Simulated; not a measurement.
Reactions of `COB(S)Cl`.

Gas-phase electronic energies from the program, PBE0-D4/def2-TZVP geometries. CCSD(T)/CBS adds triple-zeta CCSD(T) − MP2 to the extrapolated MP2 energy (def2 sets, frozen cores). Small cases extrapolate CCSD(T) itself. DFT in def2-TZVPP. Elements past krypton have def2 core potentials. For Ge, In, Sn outer-core shells are correlated without core-valence functions, which leaves a few kJ/mol of doubt a bond. Scalar relativity is left out up to krypton. Each species was taken in one conformer, which may not be the lowest.

```json
{"reaction": "`COB(S)Cl` + `C=CC(C)S` → `C=CB(S)Cl` + `COC(C)S`", "B2PLYP (kJ/mol)": "128", "MP2/CBS(def2) (kJ/mol)": "135", "ωB97X-V (kJ/mol)": "127", "CCSD(T)/CBS(def2) (kJ/mol)": "130"}
{"reaction": "`COB(S)Cl` + `[OH][GeH]([OH])[SiH3]` → `COBS` + `[OH][Ge]([OH])([SiH3])[Cl]`", "B2PLYP (kJ/mol)": "-21", "MP2/CBS(def2) (kJ/mol)": "-18", "ωB97X-V (kJ/mol)": "-20", "CCSD(T)/CBS(def2) (kJ/mol)": "-19"}
{"reaction": "`COB(S)Cl` + `CC(C)CO` → `COB(O)Cl` + `CC(C)CS`", "B2PLYP (kJ/mol)": "-95", "MP2/CBS(def2) (kJ/mol)": "-100", "ωB97X-V (kJ/mol)": "-92", "CCSD(T)/CBS(def2) (kJ/mol)": "-97"}
{"reaction": "`COB(S)Cl` + `C[O][In]([NH2])[SH]` → `COB(Cl)OC` + `[NH2][In]([SH])[SH]`", "B2PLYP (kJ/mol)": "-133", "MP2/CBS(def2) (kJ/mol)": "-128", "ωB97X-V (kJ/mol)": "-132", "CCSD(T)/CBS(def2) (kJ/mol)": "-130"}
{"reaction": "`COB(S)Cl` + H–F → `COB(F)S` + HCl", "B2PLYP (kJ/mol)": "-55", "MP2/CBS(def2) (kJ/mol)": "-36", "ωB97X-V (kJ/mol)": "-53", "CCSD(T)/CBS(def2) (kJ/mol)": "-46"}
{"reaction": "`COB(S)Cl` + `[SiH3][SnH2][Cl]` → `COB([SiH3])Cl` + `[SH][SnH2][Cl]`", "B2PLYP (kJ/mol)": "45", "MP2/CBS(def2) (kJ/mol)": "48", "ωB97X-V (kJ/mol)": "46", "CCSD(T)/CBS(def2) (kJ/mol)": "44"}
{"reaction": "`COB(S)Cl` + H–F → `FB(S)Cl` + CH₃OH", "B2PLYP (kJ/mol)": "-3", "MP2/CBS(def2) (kJ/mol)": "11", "ωB97X-V (kJ/mol)": "-2", "CCSD(T)/CBS(def2) (kJ/mol)": "6"}
{"reaction": "`COB(S)Cl` + `OB(Cl)O[SiH3]` → `[SiH3]OB(S)Cl` + `COB(O)Cl`", "B2PLYP (kJ/mol)": "8", "MP2/CBS(def2) (kJ/mol)": "7", "ωB97X-V (kJ/mol)": "7", "CCSD(T)/CBS(def2) (kJ/mol)": "7"}
{"reaction": "`COB(S)Cl` + BH₃ → `BB(Cl)OC` + H₂S", "B2PLYP (kJ/mol)": "78", "MP2/CBS(def2) (kJ/mol)": "89", "ωB97X-V (kJ/mol)": "77", "CCSD(T)/CBS(def2) (kJ/mol)": "78"}
{"reaction": "`COB(S)Cl` + `[F][Ge]([SH])([Cl])[Cl]` → `SB(Cl)Cl` + `C[O][Ge]([F])([SH])[Cl]`", "B2PLYP (kJ/mol)": "78", "MP2/CBS(def2) (kJ/mol)": "73", "ωB97X-V (kJ/mol)": "77", "CCSD(T)/CBS(def2) (kJ/mol)": "75"}
```

Largest T1 diagnostic: 0.015, for `C[O][In]([NH2])[SH]`.

Extrapolated directly: `COB(S)Cl` + H–F → `COB(F)S` + HCl.

Wall-clock times of runs on species here (2 to 15 atoms): PBE0-D4/def2-TZVPP single point (29 runs), 0.15 to 17 s each on 2 to 4 threads, plus one NVIDIA H100 GPU for 2 of the runs; wB97X-V/def2-TZVPP single point (29 runs), 0.4 to 18 s each on 2 to 4 threads, plus one NVIDIA H100 GPU for 2 of the runs; PBE0-D4/def2-TZVP relaxation (29 runs), 0.6 s to 4 min each on 2 to 4 threads, plus one NVIDIA H100 GPU for 5 of the runs; CCSD(T)/def2-TZVPP single point (29 runs), 0.25 s to 6.9 min each on 2 to 4 threads, plus one NVIDIA H100 GPU for 5 of the runs; PBE0-D4/def2-TZVP vibrational analysis (19 runs), 1.2 s to 6.7 min each on 2 to 4 threads. They ran on various AMD EPYC, Arm Neoverse and Intel Xeon processors (where recorded). Some hosts and some GPUs were shared, and the program was a development build.
